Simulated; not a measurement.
The numbers below are computed, except where a source is named.
N3+, 4 electrons, occupied as [He] 2s2 (the NIST ground configuration). Level of theory: scalar-relativistic Kohn-Sham, PBEsol, spin-polarised, spherical densities, point nucleus (a radial shooting solver on a logarithmic mesh with Libxc functionals).

Radial electron density D(r) = 4 pi r^2 rho(r):

r (bohr)  D(r) (e/bohr)
0.007914         0.1498
0.008781         0.1822
0.009666         0.2180
0.01073          0.2644
0.01181          0.3154
0.0131           0.3813
0.01442          0.4534
0.01587          0.5382
0.01761          0.6465
0.01939          0.7639
0.02151          0.9127
0.02368           1.073
0.02628           1.273
0.02892           1.486
0.03184           1.728
0.03533           2.026
0.03889           2.336
0.04315           2.709
0.0475            3.088
0.0527            3.535
0.05801           3.978
0.06386           4.442
0.07085           4.961
0.07799           5.443
0.08654           5.952
0.09526           6.390
0.1057            6.809
0.1164            7.121
0.1281            7.340
0.1421            7.448
0.1564            7.411
0.1736            7.211
0.1911            6.875
0.212             6.357
0.2334            5.757
0.2569            5.071
0.285             4.278
0.3138            3.549
0.3482            2.820
0.3832            2.250
0.4252            1.783
0.4681            1.510
0.5152            1.389
0.5717            1.408
0.6293            1.527
0.6983            1.710
0.7686            1.875
0.8529            1.996
0.9388            2.018
1.033             1.937
1.147             1.739
1.262             1.479
1.401             1.154
1.542            0.8544
1.711            0.5685
1.883            0.3600
2.073            0.2098
2.3              0.1055
2.532           0.05045
2.809           0.02001
3.092          0.007509
3.431          0.002233
3.777         0.0006265

D(r) has 2 maxima, at r = 0.146, 0.917 bohr, and minima at 0.536 bohr, inside which lie 2.07 electrons.

The run behind this took 0.07 s on one thread (processor not recorded).
